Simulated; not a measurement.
Reaction (hydrogenolysis of a C–O bond): `FC(=C=S)[O][GeH3]` + H₂ → `FC=C=S` + `[OH][GeH3]`

Computed with an electronic-structure code on PBE0-D4/def2-TZVP structures; ΔE is electronic, products minus reactants. CBS: MP2 limit from def2 TZ/QZ plus the TZ coupled-cluster correction, frozen cores. This one scheme is used for every species. Functionals use def2-TZVPP. B3LYP here is the variant with VWN-RPA as its local correlation; programs differ in this. HSE06 is defined as in plane-wave codes. For Ge outer-core shells are correlated without core-valence functions, which leaves a few kJ/mol of doubt a bond. Scalar relativity is left out up to krypton. One conformer a species, not always the lowest.

`FC(=C=S)[O][GeH3]`:

```xyz
9

F     2.000    0.480    0.008
C     0.839    0.473   -0.671
C     0.833    0.122   -1.938
S     0.804   -0.252   -3.446
O    -0.219    0.857    0.022
Ge   -0.933   -0.239    1.291
H    -1.035   -1.630    0.654
H    -0.002   -0.220    2.507
H    -2.287    0.410    1.573
```

H₂:

Z-matrix (Å, degrees):
```
H
H 1 0.746
```

`FC=C=S`:

```xyz
5

F    -0.019    1.487    0.803
C    -0.291    0.224    0.445
C     0.326   -0.358   -0.555
S     1.031   -1.081   -1.730
H    -1.048   -0.273    1.037
```

`[OH][GeH3]`:

Cartesian coordinates in Å:
```
O 0.258 0.465 -1.265
Ge 0.086 -0.218 0.373
H -0.509 0.974 -1.536
H 1.393 -0.979 0.605
H -1.132 -1.160 0.424
H -0.095 0.918 1.399
```

| level | ΔE (kJ/mol) | difference from CCSD(T)/CBS |
| --- | --- | --- |
| LDA (SPW92) | -52.3 | 22.8 |
| B97M-V | -69.9 | 5.2 |
| B3LYP-D4 | -65.3 | 9.8 |
| r2SCAN0-D4 | -68.7 | 6.4 |
| CAM-B3LYP-D4 | -68.1 | 7.0 |
| revPBE | -71.0 | 4.1 |
| BLYP | -71.7 | 3.4 |
| PBE0 | -73.4 | 1.7 |
| B3LYP | -76.0 | -0.9 |
| HSE06 | -73.2 | 1.9 |
| CAM-B3LYP | -74.6 | 0.5 |
| LC-ωPBE | -74.8 | 0.3 |
| HF/def2-SVP | -78.0 | -2.9 |
| MP2/def2-SVP | -59.0 | 16.1 |
| HF/def2-TZVPP | -89.4 | -14.3 |
| SCS-MP2/def2-QZVPP | -77.4 | -2.3 |
| CCSD(T)/CBS | -75.1 | 0 |

Largest T1 diagnostic among the species: 0.016.

From PBE to PBE0 (25 % exact exchange), in def2-TZVPP and without D4, ΔE moves by −7.3 kJ/mol. In def2-TZVPP, CCSD(T) changes the Hartree–Fock value by +17.0 kJ/mol (the triples alone add +5.8 kJ/mol) and MP2 changes it by +17.0 kJ/mol. Leaving LDA and LC-ωPBE aside and taking each functional with its dispersion term where it has one, the values, not all of them listed here, spread over 19.1 kJ/mol, from B2PLYP to revPBE-D4. LDA lies +13.8 kJ/mol from PBE without D4.

CCSD(T)/CBS has its own doubt, a few kJ/mol and more with outer-core shells, so smaller differences from it don't rank the levels.

Wall-clock times of runs on species here (2 to 9 atoms): revPBE-D4/def2-TZVPP single point (4 runs), 0.1 to 2.6 s each; PBE-D4/def2-TZVPP single point (4 runs), 0.1 to 2.9 s each; B3LYP-D4/def2-TZVPP single point (4 runs), 0.1 to 6 s each; B97M-V/def2-TZVPP single point (4 runs), 0.15 to 9 s each; PBE0-D4/def2-TZVP relaxation (4 runs), 0.15 s to 5.3 min each; PBE0-D4/def2-TZVP vibrational analysis (4 runs), 0.15 s to 3.2 min each. They ran on 2 to 4 threads of various AMD EPYC, Arm Neoverse and Intel Xeon processors (where recorded). Some hosts were shared with other jobs. The program was a development build.
